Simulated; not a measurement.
C2H7OSi, SMILES `[CH2][SiH2]OC` radical at its PBE0-D4/def2-TZVP geometry, where that method's forces vanish. Total charge 0; spin multiplicity 2.

| atom | x (Å) | y (Å) | z (Å) |
| --- | --- | --- | --- |
| C1 | 2.182 | -0.027 | -0.611 |
| Si2 | 0.397 | 0.374 | -0.601 |
| O3 | -0.278 | -0.449 | 0.651 |
| C4 | -1.649 | -0.365 | 0.957 |
| H5 | 2.631 | -0.681 | 0.130 |
| H6 | 2.866 | 0.371 | -1.353 |
| H7 | 0.168 | 1.842 | -0.435 |
| H8 | -0.256 | -0.014 | -1.888 |
| H9 | -1.947 | 0.663 | 1.195 |
| H10 | -2.269 | -0.723 | 0.127 |
| H11 | -1.845 | -0.992 | 1.829 |

Problem. For each bond, give half the difference of the two atoms' forces along it (eV/Å; positive pushes the atoms apart) under PBE-D4, r2SCAN-D4, B3LYP-D4, ωB97M-V in def2-TZVPP. (Estimate.)

Solution. The calculation gave: 
```csv
bond,length (Å),PBE-D4,r2SCAN-D4,B3LYP-D4,ωB97M-V
C1–Si2,1.829,-0.14,-0.01,0.04,0.08
C1–H5,1.085,0.15,0.00,-0.06,-0.08
C1–H6,1.085,0.13,-0.02,-0.06,-0.08
Si2–O3,1.644,0.28,-0.03,0.05,0.05
Si2–H7,1.495,0.06,-0.02,-0.09,-0.15
Si2–H8,1.495,0.06,-0.02,-0.09,-0.15
O3–C4,1.407,0.24,0.31,0.30,0.28
C4–H9,1.097,0.08,-0.06,-0.08,-0.11
C4–H10,1.097,0.08,-0.06,-0.08,-0.11
C4–H11,1.091,0.08,-0.07,-0.12,-0.12
```

B3LYP here is the variant with VWN-RPA as its local correlation; programs differ in this.

Program: an electronic-structure code.

Wall-clock times of runs on this molecule (11 atoms): PBE-D4/def2-TZVPP single point, 1.5 s; PBE0-D4/def2-TZVPP single point, 1.9 s; r2SCAN-D4/def2-TZVPP single point, 2.5 s; B97M-V/def2-TZVPP single point, 4.6 s; PBE0-D4/def2-TZVP relaxation, 10 s; PBE0-D4/def2-TZVP vibrational analysis, 61 s. They ran on 4 threads of Intel Xeon 6985P-C. The hosts were shared, so the times are rough. The program was a development build.
